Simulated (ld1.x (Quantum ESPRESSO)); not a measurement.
## Transferability test, TM potential for Fr (Z = 87)

Fr, norm-conserving Troullier–Martins (Kleinman–Bylander form), made with ld1.x (Quantum ESPRESSO) 7.5 (PBE, scalar-relativistic). Core [Xe] 4f14 5d10 6s2, reference 6p6 7s1 7p0. Waves: 7s (bound): rc 3.25 bohr; 6p (bound): rc 2.70 bohr; 6d channel at 0.2 Ry: rc 3.40 bohr. Local part: all-electron potential smoothed inside 2.05 bohr (lloc = -1). Core correction: Bessel-smoothed model core, default radius (core density twice the valence density).

Energies are relative to the spin-unpolarised reference configuration 6p6 7s1 7p0; without spin polarisation the order of configurations can differ from experiment. Not all tests gave a result: 1 of 4 tests not solved or not reliable. Left out of the table: 6p5 7s1 7p0 (solver errors, printed error -2.4 eV). The frozen-core shift is the all-electron ΔE with the core orbitals held at their reference shape minus the fully relaxed ΔE.

```tsv
valence configuration	charge	ΔE all-electron (eV)	error AE − PS (meV)	frozen-core shift (meV)
6p6 7s0 7p0	+1	4.036	-1.7	+0.7
6p6 7s0.5 7p0	+0.5	1.534	+1.5	+0.1
6p6 7s0 7p1	0	1.607	+9.7	+0.1
```

Levels in the configuration 6p6 7s0 7p0:

```
level  all-electron (eV)  pseudo (eV)
   6p            -17.414      -17.403
```

Note: ghost state, extra bound levels that the all-electron valence spectrum of the same l lacks: s at -57.5 eV. A true bound ghost makes a file unfit for plane-wave use.

Time and hardware: the calculation behind this took 4 s of wall time on one thread (processor not recorded).
